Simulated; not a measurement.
C3H6BFSi can be A, `C=CC1[SiH2]B1F`, or B, `C=C1[SiH2]CB1F`.

Program: an electronic-structure code. Geometries: PBE0-D4/def2-TZVP. ΔE: electronic, gas phase. CCSD(T)/CBS adds triple-zeta CCSD(T) − MP2 to the extrapolated MP2 energy (def2 sets, frozen cores). DFT in def2-TZVPP. B3LYP here is the variant with VWN-RPA as its local correlation; programs differ in this. One conformer a species, not always the lowest.

Q: Which is lower in electronic energy at CCSD(T)/CBS, and by how much? (Estimate.)

A: the program gave: B, by 38.9 kcal/mol.

Q: Give E(B) − E(A) in kcal/mol with PBE-D4, ωB97M-V, r2SCAN-D4, CCSD(T)/def2-TZVPP, B3LYP-D4, MP2/def2-TZVPP, CCSD/def2-TZVPP. (Best estimate.)

A: the program gave: PBE-D4 -34.5, ωB97M-V -39.8, r2SCAN-D4 -37.1, CCSD(T)/def2-TZVPP -38.8, B3LYP-D4 -37.6, MP2/def2-TZVPP -39.8, CCSD/def2-TZVPP -39.9. None reverses the order clearly.

Largest T1 diagnostic: 0.014.

From PBE to PBE0 (25 % exact exchange), in def2-TZVPP and without D4, E(B) − E(A) moves by −3.2 kcal/mol. The D4 term adds −0.8 kcal/mol with B3LYP and −0.4 kcal/mol with PBE0; it sums over pairs of atoms, weighted by their polarisabilities, and B3LYP, whose exchange is more repulsive, gets the larger term.

Wall-clock times of runs on species here (12 atoms): PBE-D4/def2-TZVPP single point (2 runs), 2.7 to 3.2 s each; CCSD(T)/def2-TZVPP single point (2 runs), 3.9 to 4.5 min each. They ran on 4 threads of Arm Neoverse V1 or Arm Neoverse V2. The hosts were shared, so the times are rough. The program was a development build.
